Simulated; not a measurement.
Excited configurations of neutral einsteinium: one electron is placed in a higher orbital outside [Rn] 5f11 7s1. The ground configuration is [Rn] 5f11 7s2. Calculated with a radial shooting solver on a logarithmic mesh with Libxc functionals: scalar-relativistic Kohn-Sham, PBE, spin-polarised, spherical densities, point nucleus; open shells are filled with parallel spins first (spin-orbit coupling, left out, can overturn this in heavy ions). Excitation = E - E(ground); binding = E(ion) - E, where the ion is the core of charge +1; n* = 1/sqrt(2 binding) in atomic units, and the quantum defect is n - n*.

outer orbital  excitation (eV)  binding (eV)  quantum defect  eigenvalue (eV)  <r> (bohr)
6d                       2.736         3.652           4.070           -1.018       4.037
6f                       5.410         0.978           2.271           -0.472       16.31
7p                       2.787         3.601           5.056           -1.885       5.647
7d                       4.875         1.513           4.001           -0.787       11.77
7f                       5.695         0.693           2.570           -0.404       27.54

The Delta-SCF ionisation energy is 6.388 eV (NIST Atomic Spectra Database: 6.368 eV, measured). Self-interaction in the functional shifts the binding energies and quantum defects, so they are the method's values and not measured ones. Open shells are spherical and high-spin; term and fine-structure splittings are not resolved. Spin-orbit splitting is averaged out at the scalar-relativistic level.

Run times: 7 timed runs behind this took 0.31 to 0.6 s of wall time each (median 0.36 s), on one thread (processor not recorded).
